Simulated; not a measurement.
Reaction (formal exchange of groups at the Se–C bond): `OC(F)([SiH3])[SeH]` + `C=CCN` → `C=C([SeH])CN` + `OC(F)[SiH3]`

Isolated molecules relaxed with PBE0-D4/def2-TZVP; ΔE leaves out vibrations. CBS: MP2 limit from def2 TZ/QZ plus the TZ coupled-cluster correction, frozen cores. For Se outer-core shells are correlated without core-valence functions, which leaves a few kJ/mol of doubt a bond. Scalar relativity is left out up to krypton. Each species was taken in one conformer, which may not be the lowest.

`OC(F)([SiH3])[SeH]`:

```xyz
10

O     0.752   -0.834   -1.458
C     0.377    0.165   -0.589
F    -0.171    1.218   -1.305
Si   -0.871   -0.367    0.761
Se    2.076    0.743    0.226
H    -0.038   -1.262   -1.807
H    -1.174    0.793    1.631
H    -0.283   -1.484    1.535
H    -2.108   -0.831    0.070
H     1.439    1.859    0.936
```

`C=CCN`:

Cartesian coordinates in Å:
```
C 1.073 -0.097 -1.518
C 0.490 -0.496 -0.398
C -0.706 0.146 0.222
N -0.430 0.535 1.602
H 1.929 -0.617 -1.932
H 0.712 0.769 -2.064
H 0.885 -1.367 0.125
H -1.557 -0.550 0.130
H -0.967 1.044 -0.346
H -1.266 0.910 2.033
H -0.162 -0.277 2.146
```

`C=C([SeH])CN`:

Cartesian coordinates in Å:
```
C -0.415 1.558 1.071
C 0.156 0.770 0.167
Se 1.906 1.134 -0.493
C -0.553 -0.402 -0.449
N 0.252 -1.610 -0.407
H 0.092 2.413 1.502
H -1.432 1.365 1.397
H 2.088 -0.263 -0.916
H -1.528 -0.497 0.051
H -0.748 -0.173 -1.502
H 0.345 -1.951 0.542
H -0.164 -2.344 -0.964
```

`OC(F)[SiH3]`:

Z-matrix (Å, degrees):
```
C
F 1 1.398
Si 1 1.913 2 108.7
O 1 1.377 2 110.0 3 -119.2
H 1 1.099 2 104.9 3 120.5
H 3 1.484 1 108.2 2 56.3
H 3 1.485 1 108.8 2 175.4
H 3 1.482 1 108.9 2 -64.0
H 4 0.963 1 109.6 2 -70.3
```

```tsv
species	CCSD(T)/def2-TZVPP energy (Eh)
`OC(F)([SiH3])[SeH]`	-2905.06391
`C=CCN`	-172.94839
`C=C([SeH])CN`	-2573.07480
`OC(F)[SiH3]`	-504.94628
```

Task: Work out ΔE.

Result: ΔE = (-2573.07480) + (-504.94628) − (-2905.06391) − (-172.94839) = -0.00878 Eh = -0.24 eV. CCSD(T)/CBS gives -0.21 eV.

Largest T1 diagnostic among the species: 0.012.

Wall times of runs on species here (9 to 12 atoms): PBE0-D4/def2-TZVPP single point (4 runs), 1.9 to 4.7 s each; PBE0-D4/def2-TZVP relaxation (4 runs), 14 to 57 s each; PBE0-D4/def2-TZVP vibrational analysis (3 runs), 86 s to 2.7 min each; CCSD(T)/def2-TZVPP single point (4 runs), 61 s to 7.2 min each. They ran on 2 to 4 threads of Arm Neoverse V1 or virtual AMD Turin (where recorded). Some hosts were shared with other jobs. The program was a development build.
